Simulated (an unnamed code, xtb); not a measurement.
One start relaxed at several levels (xtb for GFN2-xTB, else the unnamed code in def2-TZVP with def2 ECPs; the unnamed code runs restricted): GaI3, start shape: T-shaped.

```xyz
4

Ga     0.0332    -0.4631     0.4251
I      0.8113     1.1863     2.1612
I     -0.7449    -2.1125    -1.3111
I     -0.0997     1.3893    -1.2753
```
Charge 0, spin multiplicity 1.

Bonds are judged by distance (1.2 times the sum of covalent radii, 1.32 for bridging hydrogen, 1.5 where pieces are held stiffly; atoms across a flat four-ring of two O, N, S or halogen bridges, and doubly bridged s-block atoms, are not joined).

```json
[
 {"level": "GFN2-xTB", "first stationary point": "minimum", "lowering from it (kcal/mol)": "0.0", "final structure": "same bonds, trigonal planar", "point group": "D3h", "Ga–I bonds (Å)": "2.508", "lowest mode (cm⁻¹)": "58", "rough cost (core-s, shared machine)": "-"},
 {"level": "PBE", "first stationary point": "minimum", "lowering from it (kcal/mol)": "0.0", "final structure": "same bonds, trigonal planar", "point group": "D3h", "Ga–I bonds (Å)": "2.493 to 2.494", "lowest mode (cm⁻¹)": "57", "rough cost (core-s, shared machine)": "80"},
 {"level": "PBE0", "first stationary point": "minimum", "lowering from it (kcal/mol)": "0.0", "final structure": "same bonds, trigonal planar", "point group": "D3h", "Ga–I bonds (Å)": "2.471", "lowest mode (cm⁻¹)": "59", "rough cost (core-s, shared machine)": "200"}
]
```
